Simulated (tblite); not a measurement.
**Question.** Write Cartesian coordinates for InChI=1S/C6H7OSi/c7-5-1-3-6(8)4-2-5/h1-4,7H,8H2 as optimised with GFN2-xTB. (Doublet state.)

**Answer.** 
```xyz
15
C6H7OSi angstrom
O     -3.1066    0.0546    0.1214
C     -1.7435    0.0299    0.0586
C     -1.0573    1.2430    0.0579
C      0.3159    1.2568   -0.0111
C      1.0623    0.0688   -0.0744
Si     2.8957    0.1023   -0.2320
C      0.3498   -1.1388   -0.0719
C     -1.0262   -1.1608   -0.0040
H     -3.4458   -0.8481    0.1094
H     -1.6262    2.1582    0.1113
H      0.8339    2.2056   -0.0115
H      3.6277   -1.1313   -0.0161
H      3.5826    1.3466    0.0565
H      0.8906   -2.0737   -0.1177
H     -1.5575   -2.1050    0.0018
```

Orientation and origin are arbitrary. Atoms count from 1 in this order. Of the pairs four or more bonds apart, H9···H15 is among the closest relative to their van der Waals radii: 2.27 Å, 95 % of the sum of Bondi's values. C3 (carbon bonded to 2 C and H) is planar (angles 121.4°, 120.0° and 118.6°, sum 360.0°, 0.00 Å off the plane of its three neighbours). C2 (carbon bonded to 2 C and O) is planar (angles 122.2°, 119.4° and 118.4°, sum 360.0°, 0.00 Å off the plane of its three neighbours). Si6 (silicon bonded to C and 2 H) has angles 118.3°, 118.1° and 117.5°, sum 353.8°, 0.23 Å off the plane of its three neighbours.

Bonds between heavy atoms (Å): O1–C2 1.365, C2–C3 1.394, C3–C4 1.375, C4–C5 1.404, C5–Si6 1.841, C5–C7 1.402, C7–C8 1.378, C2–C8 1.391.

The geometry is computed with GFN2-xTB (gas phase). This method treats the open shell by occupation alone, without spin polarisation.

Point group: near Cs, missed by 0.33 Å at most; the miss may be what the optimiser left on a soft mode. Its GFN2-xTB frequencies are all real (lowest 104 cm⁻¹). Torsions: H–O1–C2–C3 180°, C4–C5–Si6–H 167° and 16°.

On an Arm Neoverse V1 with one thread (shared host), this took 0.58 s wall. These figures are those of the optimisation.

One conformer stands for the species.
